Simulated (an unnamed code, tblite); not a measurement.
Cost and result up the ladder for Au(CO)(OMe) (C₂H₃AuO₂) (8 atoms). Charge 0, multiplicity 1. Geometry: r2SCAN-D4/def2-SVP.

```xyz
8

Au    0.615   -1.138   -0.092
C     0.550   -2.999    0.043
O     0.426   -4.131    0.149
O     0.712    0.785   -0.236
C    -0.354    1.667   -0.012
H    -1.189    1.526   -0.726
H     0.015    2.701   -0.137
H    -0.775    1.589    1.011
```

The unnamed code on 4 threads of Arm Neoverse V1 on a shared host; xTB runs through tblite. Times are rough, summed over both states, and most runs start from the orbitals of an earlier one. PBE0-D4/def2-TZVP serves as the yardstick here, not as an exact answer. The other state is a doublet.

In the def2 sets Au takes a core potential; there is no spin–orbit coupling. The xTB rows come from tblite.

Raw xTB energies of ions are shifted by several eV.

```csv
level,functions,vertical IE (eV),difference from PBE0-D4/def2-TZVP (eV)
GFN1-xTB,31,14.44,5.54
r2SCAN-D4/def2-TZVP,182,8.92,0.02
PBE0-D4/def2-TZVP,182,8.90,0.00
GFN2-xTB,28,13.53,4.63
PBE-D4/def2-TZVP (with forces),182,8.97,0.07
```

Problem. Estimate how long each takes.

Solution. PBE-D4/def2-TZVP (with forces) 5.3 s; PBE0-D4/def2-TZVP 8 s; r2SCAN-D4/def2-TZVP 10 s. On shared hardware such times vary by a factor of up to 3.
